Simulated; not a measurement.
The same path of BrH$_{3}$SSi$_{2}$ (7 atoms, charge 0, multiplicity 1) was run 3 times with different band settings. Lost on the way: Si3–H7. Made: S4–H7.

Theory: RKS B3LYP-D4/def2-SVP.

Relaxed end points:

```xyz
7
Properties=species:S:1:pos:R:3
Br -2.670 1.027 -0.251
Si -0.612 0.344 -0.799
Si 0.894 -0.212 0.784
S -0.139 -1.729 -0.421
H -0.308 0.835 -2.164
H 0.531 -0.195 2.225
H 2.365 -0.138 0.580
```

```xyz
7
Properties=species:S:1:pos:R:3
Br -2.613 0.419 -0.427
Si -0.382 0.655 -0.402
Si 1.070 0.504 1.422
S 0.545 -1.426 -0.096
H 0.012 1.017 -1.794
H -0.149 0.027 2.210
H 1.579 -1.265 -0.958
```

Common settings: spring 5.0 eV/Å²; optimiser quadratic models (default); start path through a guess of the saddle point; iteration limit 60; end points relaxed.

| run | movable images | climbing image | force threshold |
| --- | --- | --- | --- |
| 1 | 9 | yes | 0.05 eV/Å |
| 2 | 1 | no | 0.05 eV/Å |
| 3 | 9 | yes | 0.5 eV/Å |

Task: What does each run give, and how far can it be trusted?

Result: Run 1: converged after 8 iterations, highest image 1.847 eV above the first end. A vibrational analysis at the climbing image gives one clearly imaginary mode, 893i cm⁻¹: a first-order saddle point.
Run 2: converged after 10 iterations, highest image 1.846 eV above the first end. Neighbouring images differ by up to 1.8 eV, so the band resolves the path poorly. No image climbed, so the highest image needn't sit at the top of the path. So few images can step over the top or miss a turn of the path.
Run 3: converged after 5 iterations, highest image 1.854 eV above the first end. The threshold of 0.5 eV/Å is loose, so the images may lie well off the minimum-energy path. The order of the stationary point at the top wasn't checked.
The orbitals stay closed-shell, which can raise the energy where a bond breaks towards radicals; this wasn't checked here.

Wall times: B3LYP-D4/def2-SVP relaxation (2 runs, 7 atoms), 11 to 22 s each; B3LYP-D4/def2-SVP vibrational analysis, 48 s; B3LYP-D4/def2-SVP path search (3 runs, 7 atoms), 21 s to 2.1 min each. They ran on 2 threads of Intel Xeon 6975P-C (Granite Rapids). Launch command: `dft run input.yaml --threads 2 --pin off --max-ram 3072MiB --backend cpu --events-out ev --progress --plain --runs-dir out`. The times give a sense of scale, and aren't a controlled comparison. The hosts were shared with other jobs. The program was a development build.
